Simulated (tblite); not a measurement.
C3H8N, charge -1, singlet, geometry from GFN2-xTB (a state made from the parent by changing its charge); GFN1-xTB (tblite).

The tblite input:
```
$ tblite run mol.xyz --method gfn1 --charge -1 --spin 0 --efield 0,0,0.1 --json tblite.json --no-restart

# file mol.xyz
12

C     -1.06514247     0.87482569     0.43475673
C     -0.05631395    -0.08634724    -0.35637564
C      1.36727898     0.35345142     0.03385904
N     -0.19281555    -1.43681428    -0.14850170
H     -0.87820380     1.93179625     0.21920061
H     -0.95925455     0.70554949     1.50642648
H     -2.09123350     0.63863292     0.15005314
H     -0.20006760     0.30094421    -1.46976841
H      1.52370475     1.42090237    -0.14504011
H      1.53379266     0.13923126     1.08826481
H      2.09321071    -0.21361486    -0.54565673
H     -1.14717516    -1.71732097    -0.43740874
```

Question: Predict the main parts of the log of this tblite run.

Answer: 
```
xTB calculator
 | screened Coulomb repulsion
 | Coulomb electrostatics
 |  * isotropic Klopman-Ohno-Mataga-Nishimoto electrostatics
 |  * onsite third-order electrostatics
 | DFT-D3(BJ) dispersion correction
 | Interactions (1)
 | [1] electric field

halogen bonding energy    0.0000000000000E+00 Eh
repulsion energy          1.5901093473496E-01 Eh
dispersion energy        -3.3508708292915E-03 Eh
interaction energy        0.0000000000000E+00 Eh
number of electrons       2.6000000000000E+01 e
integral cutoff           1.9731147476801E+01 bohr

------------------------------------------------------------
  cycle        total energy    energy error   density error
------------------------------------------------------------
      1     -13.88320517602  -1.4038865E+01   4.0043181E-01
      2     -13.98829566294  -1.0509049E-01   2.2180875E-01
      3     -13.99372528318  -5.4296202E-03   5.9923187E-02
      4     -13.99656045804  -2.8351749E-03   1.4436974E-02
      5     -13.99727177473  -7.1131668E-04   3.4993240E-03
      6     -13.99730606800  -3.4293269E-05   4.7615643E-04
      7     -13.99730605125   1.6747853E-08   2.2107651E-04
      8     -13.99730616661  -1.1536605E-07   6.8436949E-05
      9     -13.99730618054  -1.3930055E-08   5.4831654E-06
------------------------------------------------------------

electronic energy        -1.4152966244450E+01 Eh
total energy             -1.3997306180545E+01 Eh

Post processing:
 | Mayer-Wiberg bond orders

[Info] JSON dump of results written to 'tblite.json'
```
